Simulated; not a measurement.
Reactions of `C[SiH2]S[SiH](C)Cl`.

Computed with an electronic-structure code on PBE0-D4/def2-TZVP structures; ΔE is electronic, products minus reactants. CCSD(T)/CBS adds triple-zeta CCSD(T) − MP2 to the extrapolated MP2 energy (def2 sets, frozen cores). This one scheme is used for every species. For Ge outer-core shells are correlated without core-valence functions, which leaves a few kJ/mol of doubt a bond. Scalar relativity is left out up to krypton. One conformer a species, not always the lowest. Close contacts that the SMILES don't draw, and that count in the energies: O···B 1.66 Å in `BC(O)O`; O···B 1.65 Å in `BC(O)OC`.

(1) Order these by ΔE at CCSD(T)/CBS, lowest first. (Estimate.)
A. `C[SiH2]S[SiH](C)Cl` + `[SH][GeH]` → `C[S][GeH]` + `C[SiH2]S[SiH2]Cl`
B. `C[SiH2]S[SiH](C)Cl` + `BC(O)O` → `BC(O)OC` + `C[SiH2]S[SiH2]Cl`
C. `C[SiH2]S[SiH](C)Cl` + `O[SiH2][SiH3]` → `C[SiH](Cl)[SiH2]O` + `C[SiH2]S[SiH3]`
D. `C[SiH2]S[SiH](C)Cl` + `BO` → `BO[SiH2]C` + `C[SiH](S)Cl`
E. `C[SiH2]S[SiH](C)Cl` + `[NH2][ZnH]` → `C[SiH2][NH][ZnH]` + `C[SiH](S)Cl`

Largest T1 diagnostic: 0.016, for `[NH2][ZnH]`.

Answers

(1) D (-4.1 kcal/mol), E (+1.1 kcal/mol), C (+3.3 kcal/mol), A (+13.7 kcal/mol), B (+23.5 kcal/mol).

Wall times of runs on species here: PBE0-D4/def2-TZVP vibrational analysis (11 runs), 13 s to 2.6 min each. They ran on 2 to 4 threads of various AMD EPYC, Arm Neoverse and Intel Xeon processors (where recorded). Some shared hosts; development build.
